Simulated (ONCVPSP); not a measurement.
# S (Z = 16): ONCV pseudisation with Wu-Cohen, scalar-relativistic reference atom.

Input for ONCVPSP 4.0.1:

```
# ATOM AND REFERENCE CONFIGURATION
# atsym  z   nc   nv     iexc    psfile
  S 16.00    3    2  -118130      upf
#
#   n    l    f
    1    0    2.00
    2    0    2.00
    2    1    6.00
    3    0    2.00
    3    1    4.00
#
# PSEUDOPOTENTIAL AND OPTIMIZATION
# lmax
    2
#
#   l,   rc,      ep,       ncon, nbas, qcut
    0    1.30    0.00    4    7    5.90
    1    1.45    0.00    4    7    5.80
    2    1.40    0.37    4    7    8.00
#
# LOCAL POTENTIAL
# lloc, lpopt,  rc(5),   dvloc0
    4    5    0.95    6.00
#
# VANDERBILT-KLEINMAN-BYLANDER PROJECTORs
# l, nproj, debl
    0    2    2.40
    1    3    3.70
    2    3    1.40
#
# MODEL CORE CHARGE
# icmod, fcfact, rcfact
    0    0.00    0.00
#
# LOG DERIVATIVE ANALYSIS
# epsh1, epsh2, depsh
   -2.00    5.00    0.02
#
# OUTPUT GRID
# rlmax, drl
    6.00    0.01
#
# TEST CONFIGURATIONS
# ncnf
    4
# nvcnf
#   n    l    f
    2
    3    0    2.00
    3    1    3.00
#
    2
    3    0    2.00
    3    1    2.00
#
    2
    3    0    2.00
    3    1    1.00
#
    2
    3    0    1.00
    3    1    5.00
#
```

Command:

```bash
oncvpsp.x < S.dat > S.out
```

Resulting log (shortened: citation, most of the input echo, consistency checks and plot data are left out):

```
ONCVPSP  (Optimized Norm-Conservinng Vanderbilt PSeudopotential)
scalar-relativistic version 4.0.1

#   n    l    f        energy (Ha)
    1    0    2.00    -8.8363841E+01
    2    0    2.00    -7.7682814E+00
    2    1    6.00    -5.7510928E+00
    3    0    2.00    -6.3234793E-01
    3    1    4.00    -2.5655986E-01

Reference configufation results
  iterations    23
  all-electron total energy (Ha)   -3.98783110D+02

Begin loop to  construct optimized pseudo wave functions
and semi-local pseudopoentials for all angular momenta

   Wellstate for l =  0  n =  5
     eigenvalue =   1.7677
     asymptotic potential =   2.2677
     half-point radius =  3.8556

Calculating optimized projector #   1

 for l=   0

    Fraction of norm inside rc  0.287402
    Optimizing pswf for qcut=   5.89 a_B^-1,  ecut=  17.38 Ha
    Residual kinetic energy error=  7.88D-05 Ha

    Energy error per electron        Cutoff
         Ha          eV             Ha
         0.01000     0.27211        9.45
         0.00100     0.02721       13.22
         0.00010     0.00272       17.14
         0.00001     0.00027       68.79

Calculating optimized projector #   2

 for l=   0

    Fraction of norm inside rc  0.076475
    Optimizing pswf for qcut=   5.89 a_B^-1,  ecut=  17.38 Ha
    Residual kinetic energy error=  2.10D-03 Ha

    Energy error per electron        Cutoff
         Ha          eV             Ha
         0.01000     0.27211        9.64
         0.00100     0.02721       42.48
         0.00010     0.00272       95.59
         0.00001     0.00027      110.71

   Wellstate for l =  1  n =  5
     eigenvalue =   3.4434
     asymptotic potential =   3.9434
     half-point radius =  2.9592

   Wellstate for l =  1  n =  6
     eigenvalue =   7.1434
     asymptotic potential =   7.6434
     half-point radius =  2.7596

Calculating optimized projector #   1

 for l=   1

    Fraction of norm inside rc  0.262716
    Optimizing pswf for qcut=   5.81 a_B^-1,  ecut=  16.87 Ha
    Residual kinetic energy error=  4.46D-05 Ha

    Energy error per electron        Cutoff
         Ha          eV             Ha
         0.01000     0.27211        4.08
         0.00100     0.02721        7.58
         0.00010     0.00272       15.39
         0.00001     0.00027       27.73

Calculating optimized projector #   2

 for l=   1

    Fraction of norm inside rc  0.106631
    Optimizing pswf for qcut=   5.81 a_B^-1,  ecut=  16.87 Ha
    Residual kinetic energy error=  9.15D-04 Ha

    Energy error per electron        Cutoff
         Ha          eV             Ha
         0.01000     0.27211        7.72
         0.00100     0.02721       16.62
         0.00010     0.00272       87.70
         0.00001     0.00027      102.48

Calculating optimized projector #   3

 for l=   1

    Fraction of norm inside rc  0.086973
    Optimizing pswf for qcut=   5.81 a_B^-1,  ecut=  16.87 Ha
    Residual kinetic energy error=  2.67D-02 Ha

    Energy error per electron        Cutoff
         Ha          eV             Ha
         0.01000     0.27211       36.04
         0.00100     0.02721      110.24
         0.00010     0.00272      129.50
         0.00001     0.00027      160.21

   Wellstate for l =  2  n =  3
     eigenvalue =   0.3700
     asymptotic potential =   0.8700
     half-point radius =  3.3952

   Wellstate for l =  2  n =  4
     eigenvalue =   1.7700
     asymptotic potential =   2.2700
     half-point radius =  2.9736

   Wellstate for l =  2  n =  5
     eigenvalue =   3.1700
     asymptotic potential =   3.6700
     half-point radius =  3.2507

Calculating optimized projector #   1

 for l=   2

    Fraction of norm inside rc  0.192598
    Optimizing pswf for qcut=   7.99 a_B^-1,  ecut=  31.90 Ha
    Residual kinetic energy error=  1.13D-04 Ha

    Energy error per electron        Cutoff
         Ha          eV             Ha
         0.01000     0.27211       17.32
         0.00100     0.02721       25.39
         0.00010     0.00272       32.83
         0.00001     0.00027       80.44

Calculating optimized projector #   2

 for l=   2

    Fraction of norm inside rc  0.248439
    Optimizing pswf for qcut=   7.99 a_B^-1,  ecut=  31.90 Ha
    Residual kinetic energy error=  6.93D-04 Ha

    Energy error per electron        Cutoff
         Ha          eV             Ha
         0.01000     0.27211       23.31
         0.00100     0.02721       30.73
         0.00010     0.00272       49.86
         0.00001     0.00027       87.14

Calculating optimized projector #   3

 for l=   2

    Fraction of norm inside rc  0.131709
    Optimizing pswf for qcut=   7.99 a_B^-1,  ecut=  31.90 Ha
    Residual kinetic energy error=  1.70D-03 Ha

    Energy error per electron        Cutoff
         Ha          eV             Ha
         0.01000     0.27211       25.71
         0.00100     0.02721       33.47
         0.00010     0.00272       50.35
         0.00001     0.00027      101.56

Construct Vanderbilt / Kleinmman-Bylander projectors

B matrix Hermiticity error, ll=   0
   1   2   -1.2588E-04

  Orthonormal projector coefficients  1.0602E+01  2.3979E+00

B matrix Hermiticity error, ll=   1
   1   2   -1.9803E-04
   1   3    2.6379E-04
   2   3    1.9370E-04

  Orthonormal projector coefficients  1.8084E+02  3.2366E+00  7.2468E-01

B matrix Hermiticity error, ll=   2
   1   2    5.8911E-05
   1   3   -9.8697E-05
   2   3    7.5613E-05

  Orthonormal projector coefficients -4.3327E+01 -5.5300E+00 -1.0991E+00

Pseudoatom total energy  -10.070087

Diagnostic tests using Vanderbilt-Kleinman-Bylander pseudopotentials
  1 or more projectors used as specified by nproj input data

   l    rcore       rmatch      e in        delta e   norm test  slope test

   0   1.3003484   1.3398298  -0.6323479  -0.0000040   1.0000399   0.9999911
   0   1.3003484   1.3398298   1.7676521   0.0000131   1.0002327   1.0002327

   1   1.4568719   1.5011057  -0.2565599   0.0000009   1.0000360   1.0000045
   1   1.4568719   1.5011057   3.4434401   0.0000061   1.0002599   1.0002599
   1   1.4568719   1.5011057   7.1434401   0.0002611   1.0003056   1.0003056

   2   1.4055085   1.4481828   0.3700000   0.0000046   1.0000748   1.0000748
   2   1.4055085   1.4481828   1.7700000   0.0000028   1.0001267   1.0001267
   2   1.4055085   1.4481828   3.1700000  -0.0000065   1.0001866   1.0001866

 Testing for bound ghosts
   n   l    E NL Schr. Eq   E Basis Diag.   E Cutoff

   1   0       -0.632352       -0.616526    110.12

   2   1       -0.256559       -0.232402    141.65

 Testing for highly-localized positive-energy ghosts
       l    <radius>/rc     E Basis Diag.   E Cutoff

       0        0.923176        6.936525    110.12  WARNING - GHOST(+)

       1        0.491624       47.477631    141.65  WARNING - GHOST(+)

       1        0.721296       91.482845    141.65  WARNING - GHOST(+)

       1        0.622434      249.502676    141.65  WARNING - GHOST(+)

Test configuration 0

   n   l     f        eae           eps        diff
   1   0  2.0000  -88.36384059
   2   0  2.0000   -7.76828135
   2   1  6.0000   -5.75109279
   3   0  2.0000   -0.63234793   -0.63235197   -4.04D-06
   3   1  4.0000   -0.25655986   -0.25655893    9.29D-07

    Total energies and differences
      AE_ref= -3.98783110D+02  AE_tst= -3.98783110D+02  dif=  0.00D+00
      PS_ref= -1.00700867D+01  PS_tst= -1.00700867D+01  dif= -3.55D-15
      PSP excitation error=  3.55D-15

Test configuration 1

   n   l     f        eae           eps        diff
   1   0  2.0000  -88.80456694
   2   0  2.0000   -8.19998884
   2   1  6.0000   -6.18376831
   3   0  2.0000   -1.01391838   -1.01368835    2.30D-04
   3   1  3.0000   -0.61654481   -0.61637903    1.66D-04

    Total energies and differences
      AE_ref= -3.98783110D+02  AE_tst= -3.98351469D+02  dif=  4.32D-01
      PS_ref= -1.00700867D+01  PS_tst= -9.63846766D+00  dif=  4.32D-01
      PSP excitation error=  2.24D-05

Test configuration 2

   n   l     f        eae           eps        diff
   1   0  2.0000  -89.33717367
   2   0  2.0000   -8.71423743
   2   1  6.0000   -6.69989164
   3   0  2.0000   -1.44682470   -1.44567401    1.15D-03
   3   1  2.0000   -1.02806623   -1.02710003    9.66D-04

    Total energies and differences
      AE_ref= -3.98783110D+02  AE_tst= -3.97533020D+02  dif=  1.25D+00
      PS_ref= -1.00700867D+01  PS_tst= -8.82045205D+00  dif=  1.25D+00
      PSP excitation error=  4.56D-04

Test configuration 3

   n   l     f        eae           eps        diff
   1   0  2.0000  -89.95293519
   2   0  2.0000   -9.30074548
   2   1  6.0000   -7.28931756
   3   0  2.0000   -1.91990037   -1.91641519    3.49D-03
   3   1  1.0000   -1.48089765   -1.47774670    3.15D-03

    Total energies and differences
      AE_ref= -3.98783110D+02  AE_tst= -3.96281712D+02  dif=  2.50D+00
      PS_ref= -1.00700867D+01  PS_tst= -7.57097080D+00  dif=  2.50D+00
      PSP excitation error=  2.28D-03

Test configuration 4

   n   l     f        eae           eps        diff
   1   0  2.0000  -88.41730307
   2   0  2.0000   -7.82081297
   2   1  6.0000   -5.80302025
   3   0  1.0000   -0.65725829   -0.65713120    1.27D-04
   3   1  5.0000   -0.27687070   -0.27682425    4.65D-05

    Total energies and differences
      AE_ref= -3.98783110D+02  AE_tst= -3.98404994D+02  dif=  3.78D-01
      PS_ref= -1.00700867D+01  PS_tst= -9.69199940D+00  dif=  3.78D-01
      PSP excitation error=  2.88D-05
```

The run took about 4.4 s on one core of a shared server CPU.
